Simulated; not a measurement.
Harmonic frequencies (cm⁻¹) at PBE0-D4/def2-TZVP from the program: 109, 111, 131, 150, 232, 284, 428, 453, 560, 625, 779, 806, 843, 854, 1087, 1108, 1301, 1306, 1420, 1420, 1467, 1467, 1873, 1875, 2991, 2992, 3064, 3068, 3116, 3117.

**Question.** Which molecule is it?
A. `C[B](C)[AlH2]`
B. `B[CH2][AlH][CH3]`
C. `CC[BH][AlH2]`
D. `[BH2][Al]([CH3])[CH3]`

**Answer.** A.

Wall times of runs on species here: PBE0-D4/def2-TZVP vibrational analysis (4 runs), 74 s to 3.8 min each. They ran on 2 threads of various AMD EPYC and Arm Neoverse processors. Shared hosts; development build.
